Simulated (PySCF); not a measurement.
# Dipole moment and polarisability of `N#CC1=CC=CCC1`

Species: C7H7N.
Structure used (GFN2-xTB), in Å, numbered top down from 1:
```xyz
15
C7H7N angstrom
N      3.418    1.348   -0.094
C      2.321    1.007   -0.116
C      0.986    0.568   -0.134
C     -0.043    1.436   -0.120
C     -1.402    0.952   -0.149
C     -1.668   -0.331    0.104
C     -0.571   -1.292    0.452
C      0.735   -0.915   -0.244
H      0.131    2.501   -0.086
H     -2.188    1.663   -0.355
H     -2.682   -0.701    0.128
H     -0.433   -1.273    1.541
H     -0.854   -2.310    0.180
H      0.677   -1.168   -1.310
H      1.570   -1.475    0.181
```

Level: wB97X-D/def2-SVPD (PySCF), static field, nuclei fixed, core orbitals frozen in the response. The polarisability tensor in these axes (au):

```
x   116.55   9.34  -2.25
y     9.34  83.69  -3.27
z    -2.25  -3.27  57.03
```

Q: What are the eigenvalues, a third of the trace, and Δα (Δα² = ½Σ(αi − αj)² over the three pairs)?

A: Principal values 56.61, 81.49 and 119.17 au; mean 85.76 au = 12.71 Å³ = 14.14 × 10⁻⁴⁰ C²·m²/J; Δα = 54.55 au (64 % of the mean).

Q: What is the dipole moment, and where does it point?

A: (-4.51, -1.81, 0.10) D, 4.86 D in size, pointing from the negative to the positive side. Measured along this direction, the outermost atoms are N1 at the negative end and H11 at the positive end.

Q: Form Σ f/ω² (atomic units) for the 8 lowest TDDFT singlets, given as eV and f, and set it beside the mean polarisability, which is this sum over all singlets: 4.41, 0.2478; 6.19, 0.0007; 6.60, 0.0038; 6.66, 0.0026; 6.73, 0.0241; 6.77, 0.0091; 7.14, 0.0261; 7.23, 0.0953.

A: They add up to 11.84 au, 13.8 % of the 85.76 au; the largest single term is 9.45 au, from the state at 4.41 eV. Terms in order: 9.45, 0.01, 0.06, 0.04, 0.39, 0.15, 0.38, 1.35 au. Higher excitations give the rest. The strengths listed sum to 0.410.

Q: Estimate the molar refractivity from the static electronic polarisability.

A: Lorentz–Lorenz: R = (4π/3)N_A α = 2.5225 cm³/(mol·Å³) × 12.71 Å³ = 32.1 cm³/mol, in the limit of long wavelengths.

Q: What depolarisation ratio follows for Rayleigh scattering of linearly polarised light, taking the static tensor?

A: ρ = 3Δα²/(45ᾱ² + 4Δα²) = 8928.6/(330945 + 11904.8) = 0.026.

Q: Traceless (Buckingham) quadrupole moment about the centre of nuclear charge: eigenvalues?

A: -15.49, 3.01, 12.48 D·Å. The values depend on the origin, since the dipole doesn't vanish. The electronic extent ⟨r²⟩ about the same centre is 959 bohr², a root-mean-square distance of 2.19 Å for the 56 electrons.

One conformer (not necessarily the lowest) at the GFN2-xTB geometry, without solvent, vibrations or thermal averaging.

Timing: the TDDFT wB97X-D/def2-SVPD run behind this (15 atoms in its input) took 46 s on one thread (processor not recorded).
